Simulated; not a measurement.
Fe(C5H4OMe)2 (C₁₂H₁₄FeO₂), relaxed as a singlet with RKS PBE-D4/def2-SVP, starting from the GFN2-xTB geometry. Force threshold 0.03 eV/Å.

The restricted singlet is unstable towards broken spin symmetry in Hartree–Fock (as tested in another run); at PBE-D4/def2-SVP this wasn't settled. Another isomer (singlet) lies 0.73 eV lower at PBE0-D4/def2-TZVP; other spin states weren't run for this one.

Start:

```xyz
29

C     0.216   -1.851    1.057
C     1.999   -1.560    2.534
C    -0.262   -2.137   -0.248
C    -1.497   -1.472   -0.414
C    -1.768   -0.751    0.773
C    -0.712   -0.982    1.687
C     0.101    1.399   -1.619
C    -2.088    1.693   -2.375
C     1.303    0.647   -1.605
C     1.929    0.850   -0.356
C     1.102    1.701    0.414
C    -0.031    2.045   -0.362
Fe    0.034   -0.050   -0.061
O     1.385   -2.349    1.541
O    -0.739    1.431   -2.688
H     2.048   -0.515    2.209
H     3.003   -1.958    2.667
H     1.459   -1.617    3.485
H     0.216   -2.796   -0.946
H    -2.142   -1.554   -1.272
H    -2.659   -0.184    0.983
H    -0.663   -0.609    2.694
H    -2.418    1.045   -1.556
H    -2.661    1.479   -3.275
H    -2.240    2.739   -2.090
H     1.681    0.079   -2.434
H     2.894    0.470   -0.070
H     1.323    2.088    1.394
H    -0.813    2.720   -0.065
```

```
step  energy (eV)  largest force component (eV/Å)  SCF passes
   1  -51111.7367                           0.915          32
   2  -51112.1316                           0.376          23
   3  -51112.2437                           0.142          21
   4  -51112.2510                           0.059          23
   5  -51112.2551                           0.029          23
   6  -51112.2568                           0.022          23
```

Force components are those of the run's own axes.

End:

```
atom   x (Å)   y (Å)   z (Å)
  C1   0.371  -1.761   1.041
  C2   2.048  -1.642   2.683
  C3  -0.117  -2.079  -0.276
  C4  -1.399  -1.443  -0.435
  C5  -1.682  -0.707   0.772
  C6  -0.582  -0.891   1.686
  C7  -0.037   1.284  -1.635
  C8  -2.171   1.817  -2.465
  C9   1.194   0.538  -1.642
 C10   1.862   0.781  -0.389
 C11   1.024   1.648   0.399
 C12  -0.161   1.955  -0.363
Fe13   0.042  -0.060  -0.075
 O14   1.535  -2.269   1.522
 O15  -0.869   1.316  -2.708
 H16   2.208  -0.552   2.517
 H17   3.019  -2.123   2.908
 H18   1.373  -1.772   3.560
 H19   0.407  -2.710  -1.004
 H20  -2.040  -1.502  -1.324
 H21  -2.580  -0.107   0.969
 H22  -0.500  -0.454   2.688
 H23  -2.685   1.235  -1.666
 H24  -2.737   1.719  -3.410
 H25  -2.155   2.891  -2.167
 H26   1.546  -0.084  -2.473
 H27   2.833   0.367  -0.089
 H28   1.245   2.018   1.409
 H29  -0.992   2.588  -0.032
```

By distances, no bond broke or formed. The bond that changes most is C4–Fe13, from 2.12 to 2.03 Å (atoms count from 1).

The force fell under the threshold at step 5, but the optimiser went on. No frequencies were taken in this run, so the end may be a saddle point.

Hardware: 2 threads of AMD EPYC 7R13 on a shared host and a share (18 GiB) of an NVIDIA H100 80GB HBM3. Wall time 55 s, peak host memory 1.3 GiB.
